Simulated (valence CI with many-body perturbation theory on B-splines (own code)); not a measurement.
**Bk⁹²⁺: key properties**

Calculated by relativistic CI+MBPT: three valence electrons over a frozen Dirac-Fock core [He], a basis of 11 s, 11 p, 10 d, 8 f, 5 g, 2 h functions for each j, with the one-electron correlation potential Σ1, the two-electron term Σ2, the three-electron term Σ3, Breit, model QED; selected CI, second order for the rest, scaled by the run's own slope (own B-spline code, finite nucleus).

The last digits are not significant, and no measured levels were compared; by estimate large intervals hold to a few tenths of a per cent, small ones and those within an open d or f shell to about a per cent.

Levels are named by their leading jj configuration (3d3/2^4 stands for four electrons in 3d with j = 3/2), which in mixed levels can hold well under half, so a name can repeat and another be missing.

Rates and lifetimes use the calculated energies. Strong lines usually hold to 10 to 20 %, long lifetimes can be off by a factor of two.

Q: What is the ground level?

A: (2s^2 2p1/2) J=1/2, composition 100 % 2s2.2p 2P°, g = 0.569.

Q: How well does LS coupling describe the low levels?

A: Among the lowest 20 levels the leading LS term, summed over configurations, holds 76 % on average. For single configurations the figures are 75 % in LS and 100 % in jj coupling. Terms mix most in the J = 1/2 level at 32.9 Ry, where the leading one holds 46 %.

Q: Where does the other parity begin?

A: At (2s 2p1/2^2) J=1/2, 32.9 Ry.

Q: What is the ionisation energy?

A: 36143 eV; NIST lists 36200 ± 400 eV (theoretical).

Q: Name the longest-lived excited levels whose lifetime is computed, and their main decay.

A: (2s 2p1/2 2p3/2) J=5/2 at 417.3 Ry lives 30.7 ps, mostly by E2 to (2s 2p1/2^2) J=1/2.

Q: Among levels below 2388.8 Ry, which E1 lines absorb most strongly from the ground level?

A: to (2s^2 3d3/2) J=3/2 at 0.05514 nm, f = 0.471; to (2s 2p1/2 2p3/2) J=3/2 at 0.2140 nm, f = 0.293; to (2s 2p1/2 3p1/2) J=3/2 at 0.05863 nm, f = 0.186.

The run behind this took 1.8 min of wall time on one thread of Intel Xeon Platinum 8259CL (Skylake/Cascade Lake). The host was shared, so the time is rough.
